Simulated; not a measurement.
Species: Fr. Configuration: [Rn] 7s1. Calculated with a radial shooting solver on a logarithmic mesh with Libxc functionals: Dirac Kohn-Sham, PBEsol, spin-unpolarised, spherical densities, finite nucleus; Fermi nuclear charge, rms radius 5.6951 fm.

Unscreened Slater integrals over Kohn-Sham orbitals (cm^-1). Large and small components are both included.

| integral | value |
|---|---|
| F0(7s1/2,7s1/2) | 36083 |
| F0(7s1/2,6p3/2) | 45000 |
| G1(7s1/2,6p3/2) | 4891.4 |
| F0(7s1/2,6p1/2) | 45580 |
| G1(7s1/2,6p1/2) | 2839.0 |
| F0(7s1/2,6s1/2) | 46120 |
| G0(7s1/2,6s1/2) | 1506.2 |
| F0(6p3/2,6p3/2) | 84240 |
| F2(6p3/2,6p3/2) | 45495 |
| F0(6p3/2,6p1/2) | 89545 |
| G2(6p3/2,6p1/2) | 46309 |
| F0(6p3/2,6s1/2) | 94577 |
| G1(6p3/2,6s1/2) | 55090 |
| F0(6p1/2,6p1/2) | 96357 |
| F0(6p1/2,6s1/2) | 103080 |
| G1(6p1/2,6s1/2) | 69454 |
| F0(6s1/2,6s1/2) | 111820 |

Time and hardware: the calculation behind this took 0.22 s of wall time on one thread (processor not recorded).
